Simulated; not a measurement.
Input (CCSD(T)/def2-SVPD):

Input:
```yaml
crystal:
  periodic: [false, false, false]
  atoms:
    - {symbol: Mo, position_ang: [0.25311714, 0.05364568, 0.34276854]}
    - {symbol: O, position_ang: [1.52642633, -0.74755070, -0.34803102]}
    - {symbol: O, position_ang: [-0.54175153, -1.09331703, 1.23332807]}
    - {symbol: Cl, position_ang: [-1.08872461, 0.73375431, -1.26345029]}
basis:
  gaussian:
    orbitals: def2-SVPD
magnetization: {spin_polarized: true, initial_magnetization: 1}
correlation: {method: ccsd_t, electrons: outside_noble_gas}
```

Output:

```
Functional definition: HF
integrals: 0.25 GiB planned
1014 factors; integrals over basis functions are off by at most 8.1e-4 eV
mean field: 0.53 GiB planned
mean field evaluation 1: about -18396.4610 eV, gradient 5.4e1 eV
mean field evaluation 2: about -18396.6301 eV, gradient 5.5e1 eV
mean field evaluation 4: about -18408.7297 eV, gradient 3.6e0 eV
mean field evaluation 8: about -18408.9318 eV, gradient 8.6e-1 eV
mean field evaluation 16: about -18408.9856 eV, gradient 3.0e-2 eV
mean field evaluation 32: about -18396.4579 eV, gradient 5.5e1 eV
mean field evaluation 64: about -18408.9857 eV, gradient 1.1e-3 eV
mean field evaluation 96: about -18408.1501 eV, gradient 5.8e0 eV
mean field evaluation 128: about -18400.1502 eV, gradient 3.4e1 eV
mean field evaluation 160: about -18404.9182 eV, gradient 3.1e0 eV
mean field evaluation 192: about -18407.8561 eV, gradient 6.7e-1 eV
mean field evaluation 224: about -18405.5183 eV, gradient 2.5e0 eV
mean field evaluation 256: about -18407.1604 eV, gradient 1.2e-1 eV
mean field evaluation 288: about -18406.4148 eV, gradient 6.8e-2 eV
mean field evaluation 320: about -18406.7930 eV, gradient 4.9e-1 eV
mean field evaluation 352: about -18399.4285 eV, gradient 3.4e1 eV
mean field evaluation 384: about -18406.5459 eV, gradient 1.9e-2 eV
mean field evaluation 416: about -18406.8077 eV, gradient 9.1e-4 eV
mean field evaluation 448: about -18405.6087 eV, gradient 4.4e0 eV
mean field evaluation 480: about -18406.4154 eV, gradient 6.0e-3 eV
mean field evaluation 512: about -18406.5924 eV, gradient 1.2e-2 eV
mean field evaluation 544: about -18406.2793 eV, gradient 8.3e-3 eV
mean field evaluation 576: about -18405.5596 eV, gradient 1.4e-1 eV
mean field evaluation 608: about -18405.2511 eV, gradient 8.1e-2 eV
mean field evaluation 640: about -18405.1269 eV, gradient 5.5e-2 eV
mean field evaluation 672: about -18405.6899 eV, gradient 2.4e0 eV
mean field evaluation 704: about -18403.8236 eV, gradient 4.6e-2 eV
mean field -18408.98572043 eV, -676.5177471670 hartree, gradient 2.2e-6 eV, S^2 0.875022; 18 other end points of the search recorded, 0 dependent functions left out
determinant -18408.98572043 eV, -676.5177471670 hartree, with singles and doubles -18429.35985384 eV, -677.2664827600 hartree
determinant -18407.82693824 eV, -676.4751627069 hartree, with singles and doubles -18428.06581942 eV, -677.2189278719 hartree
determinant -18407.16107593 eV, -676.4506927185 hartree, with singles and doubles -18427.32059069 eV, -677.1915412214 hartree
determinant -18407.01682961 eV, -676.4453917642 hartree, with singles and doubles -18425.25077108 eV, -677.1154767536 hartree
determinant -18406.80766502 eV, -676.4377051071 hartree, with singles and doubles -18425.48242527 eV, -677.1239898882 hartree
determinant -18406.59244326 eV, -676.4297958534 hartree, with singles and doubles -18425.66898462 eV, -677.1308458178 hartree
determinant -18406.54570710 eV, -676.4280783313 hartree, with singles and doubles -18425.33672692 eV, -677.1186355727 hartree
determinant -18406.41541289 eV, -676.4232901072 hartree, with singles and doubles -18424.98457035 eV, -677.1056940574 hartree
determinant -18406.27932911 eV, -676.4182891207 hartree, with singles and doubles -18424.86197840 eV, -677.1011888861 hartree
determinant -18406.20535964 eV, -676.4155707925 hartree, with singles and doubles -18425.13042327 eV, -677.1110540531 hartree
determinant -18405.56043947 eV, -676.3918704135 hartree, with singles and doubles -18423.96426163 eV, -677.0681984036 hartree
11 core orbitals not correlated
reference -18408.98572043 eV, -676.5177471670 hartree; 13, 12 occupied and 83, 84 virtual orbitals, 1014 factors
second order -21.53760638 eV of doubles, -0.00000000 eV of singles
coupled cluster: 0.71 GiB planned
cycle   1  -20.34288306 eV  change   -3.6e-1 eV  update   3.2e-2
cycle   2  -20.37876817 eV  change   -3.6e-2 eV  update   1.0e-2
cycle   3  -20.38119214 eV  change   -2.4e-3 eV  update   6.1e-3
cycle   4  -20.38904441 eV  change   -7.9e-3 eV  update   3.5e-3
cycle   5  -20.39183930 eV  change   -2.8e-3 eV  update   2.3e-3
cycle   6  -20.39624768 eV  change   -4.4e-3 eV  update   1.5e-3
cycle   7  -20.39550973 eV  change    7.4e-4 eV  update   9.4e-4
cycle   8  -20.39660962 eV  change   -1.1e-3 eV  update   7.0e-4
cycle   9  -20.39562473 eV  change    9.8e-4 eV  update   4.3e-4
cycle  10  -20.39575481 eV  change   -1.3e-4 eV  update   2.2e-4
cycle  11  -20.39563639 eV  change    1.2e-4 eV  update   9.6e-5
cycle  12  -20.39566156 eV  change   -2.5e-5 eV  update   4.4e-5
cycle  13  -20.39564742 eV  change    1.4e-5 eV  update   2.2e-5
coupled cluster: 0.71 GiB planned
perturbative correction -1.24983198 eV, -0.0459304780 hartree
Total energy: -18430.63119982 eV, -677.3132038629 hartree
```

This state (charge 0, doublet) is run at the relaxed geometry of the species with charge 1 and multiplicity 1.

The determinant is spin-contaminated: <S^2> is 0.88 against 0.75 for a pure state.
